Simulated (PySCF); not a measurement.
GeHO, SMILES [Ge]=[OH+] (connectivity only; charge and spin as stated), charge +1, multiplicity 1. Heavy atoms are numbered as in [OH+:1]=[Ge:2]. Hydrogens are named by the atom that carries them.

Coordinates come from a ωB97X-D3(BJ)/def2-TZVP optimisation. The isomer is the one that the SMILES or the coordinates give; other isomers of the formula were not compared.

Calculation: ωB97X/def2-TZVPD in PySCF.

Mulliken values depend strongly on the basis, most of all with diffuse functions as here. ESP charges are fitted to the potential on shells at 1.4 to 2.0 van der Waals radii. Atomic charges (e), one atom of each kind:

```tsv
atom	meta-Löwdin	Mulliken	ESP fit	IAO
O1 (OH)	-0.60	-0.30	-0.56	-0.65
Ge2	1.18	0.90	1.05	1.21
H on O1	0.42	0.40	0.51	0.44
```
